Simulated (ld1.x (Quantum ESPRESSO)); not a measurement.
**Pseudopotential generation for Dy: ultrasoft, PBE, scalar-relativistic.**

* Element: Dy
* Generator: ld1.x (Quantum ESPRESSO) 7.5
* Type: ultrasoft
* Functional: PBE
* Relativity: scalar-relativistic
* Frozen core: [Kr]
* Valence charge: 30
* Reference configuration: 4d10 4f10 5s2 5p6 5d0 6s1 6p0 (charge +1)
* Partial waves: 5s (bound): rcut 2.05, rcutus 2.50 bohr; 6s (bound): rcut 2.05, rcutus 2.50 bohr; 5p (bound): rcut 2.10, rcutus 2.25 bohr; 6p (bound, empty): rcut 2.10, rcutus 2.25 bohr; 4d (bound): rcut 0.85, rcutus 0.95 bohr; 5d (bound, empty): rcut 0.85, rcutus 0.95 bohr; 4f (bound): rcut 1.45, rcutus 1.60 bohr; 4f channel at 1.65 Ry: rcut 1.45, rcutus 1.60 bohr
* Local potential: all-electron potential smoothed inside 1.20 bohr (lloc = -1)
* Core correction: none
* Augmentation charge: PSQ, inside the norm-conserving radii

All-electron outer shells of the reference configuration (PBE, scalar-relativistic, ld1.x):

| shell | level (eV) | outermost node (bohr) | outermost maximum (bohr) |
| --- | --- | --- | --- |
| 4s | -399.82 | 0.28 | 0.50 |
| 4p | -298.01 | 0.28 | 0.51 |
| 4d | -159.43 | 0.26 | 0.53 |
| 5s | -55.41 | 0.63 | 1.16 |
| 5p | -31.83 | 0.67 | 1.33 |
| 4f | -9.54 | – | 0.54 |
| 6s | -8.85 | 1.57 | 3.23 |
| 5d | -6.86 | 0.76 | 2.01 |
| 6p | -5.43 | 1.89 | 4.20 |

Q: Does the generator finish with these settings?

A: Yes, a potential is produced and its reference levels are reproduced.

Q: Is the overlap operator S = 1 + Σ q|β⟩⟨β| positive definite (Bessel basis up to 400 Ry)?

A: No: its lowest eigenvalue is -0.139, in the p channel, so the generalised eigenproblem breaks down once the basis is large enough.

Test run stopped at test 1 of 7 (negative rho).

The ghost test of this file was not conclusive. Its overlap operator is not positive definite in a basis up to 400 Ry (lowest eigenvalue s -0.10, p -0.14), so the file is unfit for use: the generalised eigenproblem breaks down once the basis is large enough, and its test numbers describe a broken file.

The run behind this took 2.6 s of wall time on one thread (processor not recorded).
